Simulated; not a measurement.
The gradient vanishes at this geometry of H4HfO4 (charge +1), reached from a start meant as [Hf(OH)4]+ (point group C2).

```xyz
9

Hf    -0.1021    -0.1507     0.2828
O      1.2629    -0.1684    -1.2220
H      2.0333     0.3654    -1.4653
O      0.4787     0.4769     1.9578
H      0.6852     0.7038     2.8647
O     -0.4591     1.3657    -1.0214
H     -0.8205     1.4404    -1.9166
O     -1.2560    -1.6339     0.2096
H     -1.8223    -2.3992     0.3103
```
Charge +1, spin multiplicity 2.

Task: Minimum or saddle, according to PBE0/def2-TZVP with def2 ECPs, unrestricted as run?

Result: Minimum. Modes (cm⁻¹): 85, 135, 138, 160, 205, 312, 324, 399, 434, 452, 475, 483 (the lowest ones). At this point <S²> = 0.77. Spin–orbit coupling is left out, which matters for heavy atoms. The multiplicity was held at 2; other spin states were not compared, and one may lie lower.
